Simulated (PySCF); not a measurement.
A side-by-side comparison of computed properties.

First species: N-methylpyrrole, C5H7N.
SMILES with atom numbers: `[CH3:1][n:2]1[cH:3][cH:4][cH:5][cH:6]1` (hydrogens: H7, H8, H9 on C1; H10 on C3; H11 on C4; H12 on C5; H13 on C6)

Second species: [NbOF4]- (charge -1 and singlet state).
SMILES: `[O]=[Nb-]([F])([F])([F])[F]`

Levels: PBE0/def2-SVPD for HOMO energy, LUMO energy, HOMO–LUMO gap and static isotropic polarisability; TDDFT PBE0/def2-SVPD for lowest singlet excitation; TDA PBE0/def2-SVPD for lowest triplet excitation (Tamm–Dancoff); PBE0-D3(BJ)/def2-SVP for rotational constant A and rotational constant C. Geometries: PBE0-D3(BJ)/def2-SVP. Each species is one conformer at its optimised geometry, gas phase (atoms past krypton carry core potentials, spin–orbit coupling is left out); the electronic structure was computed with PySCF and density fitting.

Question: Which of the two has the higher T1 energy, and by how much?

Answer: The second: 5.84 eV against 4.28 eV, a difference of 1.56 eV.

Question: Which has the higher HOMO energy?

Answer: The second: -5.01 eV against -6.07 eV, a difference of 1.06 eV.

Question: Which has the higher HOMO–LUMO gap?

Answer: The second: 7.86 eV against 6.80 eV, a difference of 1.06 eV.

Question: Which has the higher rotational constant C?

Answer: The first: 2.580 GHz against 1.951 GHz, a difference of 0.629 GHz.

Question: Which of the two has the higher static isotropic polarisability, and by how much?

Answer: The first: 65.4 au against 48.1 au, a difference of 17.3 au.

Question: Which has the higher rotational constant A?

Answer: The first: 8.727 GHz against 2.568 GHz, a difference of 6.159 GHz.

Question: Which of the two has the higher LUMO energy, and by how much?

Answer: The second: 2.85 eV against 0.73 eV, a difference of 2.12 eV.

Question: Which has the higher S1 energy?

Answer: The second: 5.99 eV against 5.74 eV, a difference of 0.25 eV.

On the first: The vertical singlet–triplet gap S1 − T1 is 1.46 eV (TDDFT singlet less Tamm–Dancoff triplet; S1: HOMO→LUMO, weight 0.96; T1: HOMO→LUMO+1, weight 0.92). The polarisability is 9.69 Å³ as a volume (1 au = 0.148185 Å³), or 1.49 au for each of the 44 electrons.

On the second: The polarisability is 7.13 Å³ as a volume (1 au = 0.148185 Å³). In wavenumbers S1 is 48300 cm⁻¹ (1 eV = 8065.54 cm⁻¹). Atoms past krypton carry effective core potentials; spin–orbit coupling is left out. The geometry's basis has no diffuse functions, a weakness for an anion.

Wall times with 6 to 13 atoms in the input: TDDFT PBE0/def2-SVPD (2 runs), 17 to 61 s each; PBE0-D3(BJ)/def2-SVP geometry optimisation (2 runs), 24 to 65 s each. They ran on one thread (processor not recorded). This isn't a like-for-like benchmark.
